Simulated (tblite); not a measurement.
Give a GFN2-xTB geometry of `C[SiH2]CC(=O)[SiH3]`.

```
atom  x, y, z in Å
C1     2.380   -0.311    0.658
Si2    1.185    0.515   -0.554
C3    -0.356   -0.615   -0.761
C4    -1.065   -0.671    0.542
O5    -0.783   -1.489    1.399
Si6   -2.441    0.619    0.919
H7     3.163    0.369    0.980
H8     1.848   -0.654    1.542
H9     2.862   -1.178    0.214
H10    1.780    0.672   -1.886
H11    0.740    1.824   -0.058
H12   -1.002   -0.210   -1.536
H13   -0.011   -1.608   -1.050
H14   -2.187    1.180    2.243
H15   -2.403    1.655   -0.116
H16   -3.718   -0.091    0.888
```

Any rigid rotation of these coordinates is as good. Atoms count from 1 in this order. Of the pairs four or more bonds apart, O5···H8 is among the closest relative to their van der Waals radii: 2.76 Å, 102 % of the sum of Bondi's values. Si6 (SiH3 silicon) is tetrahedral (angles from 107.1° to 111.4°). Si2 (SiH2 silicon) is tetrahedral (angles from 106.9° to 111.8°). The 3 C–Si bonds span 1.893 Å (C1–Si2, drawn single) to 1.923 Å (C4–Si6, drawn single), a spread of 0.030 Å.

Bonds between heavy atoms (Å): C1–Si2 1.893, Si2–C3 1.922, C3–C4 1.484, C4=O5 1.217, C4–Si6 1.923.

Computed geometry: GFN2-xTB, gas phase.

Point group: C1 (no symmetry element, even within 0.4 Å). Its lowest GFN2-xTB frequency is 14i cm⁻¹, too small to tell a flat minimum from a shallow saddle. The numbers are those of one conformer (C1–Si2–C3–C4 65°, Si2–C3–C4–O5 -88°). 3 starts were optimised and ended at 0.00, 0.06 and 1.48 kcal/mol (GFN2-xTB); the lowest of these is shown.

On Arm Neoverse V2, one thread, no GPU, shared host, this took 0.38 s wall. That covers the optimisation of the geometry.
